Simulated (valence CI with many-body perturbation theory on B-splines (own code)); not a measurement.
Results of a calculation; reference values are marked as such.
Energy levels of Sg⁹²⁺

Method: relativistic CI+MBPT: four valence electrons over a frozen Dirac-Fock core [Ne], a basis of 11 s, 11 p, 9 d, 7 f, 5 g, 2 h, 1 i functions for each j, with the one-electron correlation potential Σ1 (screened to all orders), the two-electron term Σ2, the three-electron term Σ3, Breit, model QED; selected single and double excitations, second order for the rest (own B-spline code, finite nucleus).

The last digits are not significant, and no measured levels were compared; by estimate large intervals hold to a few tenths of a per cent, small ones and those within an open d or f shell to about a per cent.

Levels 1 to 45 of 77, with energies above the lowest level, (3s^2 3p1/2^2) J=0. "Leading %" is the weight of the configuration and term that name the level; weights of strongly mixed levels are sums over their largest components and can fall short. In the jj column 3d3/2^4 stands for four electrons in 3d with j = 3/2.

```tsv
No.	Configuration	Term	J	E (Ry)	Leading %	Leading jj	Second component	g
1	3s²3p²	³P	0	0.00	67	3s^2 3p1/2^2 (100 %)	33 % 3s²3p² ¹S	
2	3s²3p²	³P	1	160.50	100	3s^2 3p1/2 3p3/2 (100 %)		1.474
3	3s²3p²	¹D	2	161.43	66	3s^2 3p1/2 3p3/2 (100 %)	34 % 3s²3p² ³P	1.135
4	3s3p³	³P°	2	183.37	48	3s 3p1/2^2 3p3/2 (96 %)	23 % 3s3p³ ⁵S°	1.455
5	3s3p³	¹P°	1	185.75	22	3s 3p1/2^2 3p3/2 (68 %)	20 % 3s3p³ ³D°	1.020
6	3s²3p3d	³F°	2	186.06	73	3s^2 3p1/2 3d3/2 (97 %)	19 % 3s²3p3d ¹D°	0.753
7	3s²3p3d	³D°	1	192.49	34	3s^2 3p1/2 3d3/2 (68 %)	22 % 3s²3p3d ¹P°	0.912
8	3s3p²3d	³D	1	209.55	48	3s 3p1/2^2 3d3/2 (100 %)	33 % 3s3p²3d ⁵F	0.460
9	3s3p²3d	³D	2	210.49	30	3s 3p1/2^2 3d3/2 (100 %)	15 % 3s3p²3d ³F	1.079
10	3s²3p3d	³P°	2	219.62	48	3s^2 3p1/2 3d5/2 (99 %)	35 % 3s²3p3d ³D°	1.264
11	3s²3p3d	³F°	3	219.95	46	3s^2 3p1/2 3d5/2 (100 %)	32 % 3s²3p3d ¹F°	1.081
12	3s3p²3d	³D	3	242.57	39	3s 3p1/2^2 3d5/2 (100 %)	16 % 3s3p²3d ⁵D	1.309
13	3s3p²3d	³D	2	244.35	26	3s 3p1/2^2 3d5/2 (100 %)	23 % 3s3p²3d ³F	1.031
14	3s²3p²	³P	2	323.05	66	3s^2 3p3/2^2 (99 %)	34 % 3s²3p² ¹D	1.301
15	3s²3p²	¹S	0	325.41	66	3s^2 3p3/2^2 (99 %)	32 % 3s²3p² ³P	
16	3s3p³	³D°	2	342.40	50	3s 3p1/2 3p3/2^2 (93 %)	43 % 3s3p³ ⁵S°	1.491
17	3s3p³	³D°	3	344.74	94	3s 3p1/2 3p3/2^2 (94 %)		1.289
18	3s3p³	³P°	0	345.52	76	3s 3p1/2 3p3/2^2 (76 %)	24 % 3s²3p3d ³P°	
19	3s3p³	¹D°	2	346.89	44	3s 3p1/2 3p3/2^2 (57 %)	21 % 3s²3p3d ³D°	1.105
20	3s3p³	³P°	1	347.32	22	3s 3p1/2 3p3/2^2 (65 %)	20 % 3s²3p3d ³P°	1.215
21	3s3p³	³P°	1	349.26	36	3s 3p1/2 3p3/2^2 (99 %)	25 % 3s3p³ ³S°	1.302
22	3s²3p3d	³F°	3	351.17	49	3s^2 3p3/2 3d3/2 (95 %)	38 % 3s²3p3d ¹F°	1.053
23	3s²3p3d	³P°	0	352.68	75	3s^2 3p3/2 3d3/2 (75 %)	24 % 3s3p³ ³P°	
24	3s²3p3d	³P°	1	352.73	34	3s^2 3p3/2 3d3/2 (65 %)	26 % 3s²3p3d ³D°	1.130
25	3s3p³	¹D°	2	352.98	33	3s^2 3p3/2 3d3/2 (51 %)	28 % 3s²3p3d ³D°	1.038
26	3s3p²3d	⁵F	2	366.75	36	3s 3p1/2 3p3/2 3d3/2 (89 %)	16 % 3s3p²3d ³F	1.067
27	3s3p²3d	⁵D	0	367.30	77	3s 3p1/2 3p3/2 3d3/2 (97 %)	14 % 3s3p²3d ³P	
28	3s3p²3d	⁵D	1	367.52	47	3s 3p1/2 3p3/2 3d3/2 (100 %)	24 % 3s3p²3d ⁵F	1.073
29	3s3p²3d	⁵F	3	368.19	39	3s 3p1/2 3p3/2 3d3/2 (100 %)	36 % 3s3p²3d ³F	1.091
30	3s3p²3d	³G	4	370.24	33	3s 3p1/2 3p3/2 3d3/2 (99 %)	23 % 3s3p²3d ¹G	1.111
31	3p⁴	³P	2	370.51	32	3s 3p1/2 3p3/2 3d3/2 (50 %)	16 % 3p⁴ ¹D	1.251
32	3s3p²3d	³F	2	371.61	48	3s 3p1/2 3p3/2 3d3/2 (82 %)	12 % 3s²3d² ³F	0.898
33	3p⁴	¹S	0	372.39	35	3p1/2^2 3p3/2^2 (53 %)	18 % 3p⁴ ³P	
34	3s3p²3d	¹F	3	372.89	26	3s 3p1/2 3p3/2 3d3/2 (100 %)	20 % 3s3p²3d ³G	1.086
35	3s3p²3d	³P	1	373.55	22	3s 3p1/2 3p3/2 3d3/2 (100 %)	16 % 3s3p²3d ³D	1.257
36	3s3p²3d	³G	3	373.75	27	3s 3p1/2 3p3/2 3d3/2 (100 %)	18 % 3s3p²3d ³F	1.057
37	3s3p²3d	³D	1	373.91	41	3s 3p1/2 3p3/2 3d3/2 (100 %)	18 % 3s3p²3d ⁵P	1.107
38	3s3p²3d	³D	2	374.55	16	3s 3p1/2 3p3/2 3d3/2 (80 %)	12 % 3p⁴ ³P	1.215
39	3s²3d²	³F	2	376.86	23	3s 3p1/2 3p3/2 3d3/2 (47 %)	19 % 3s3p²3d ³F	0.982
40	3s3p²3d	³D	1	377.47	35	3s 3p1/2 3p3/2 3d3/2 (100 %)	28 % 3s3p²3d ¹P	0.994
41	3s²3d²	³P	0	377.89	25	3s^2 3d3/2^2 (39 %)	24 % 3p⁴ ¹S	
42	3s²3p3d	³F°	4	379.53	99	3s^2 3p3/2 3d5/2 (99 %)		1.221
43	3s²3p3d	¹D°	2	380.81	45	3s^2 3p3/2 3d5/2 (99 %)	43 % 3s²3p3d ³P°	1.191
44	3s²3d²	³F	2	381.40	32	3s 3p1/2 3p3/2 3d3/2 (49 %)	16 % 3s3p²3d ³F	0.893
45	3s²3p3d	³D°	3	382.93	68	3s^2 3p3/2 3d5/2 (98 %)	29 % 3s²3p3d ¹F°	1.202
```

The ionisation energy to 3s²3p ²P°1/2 of the next ion comes out as 16590 eV (NIST: 16600 ± 400 eV (theoretical)). All 77 levels together are meant to be complete up to 418.65 Ry.

The calculation behind this took 3.4 min on one thread of Arm Neoverse V1. The host was shared, so the time is rough.
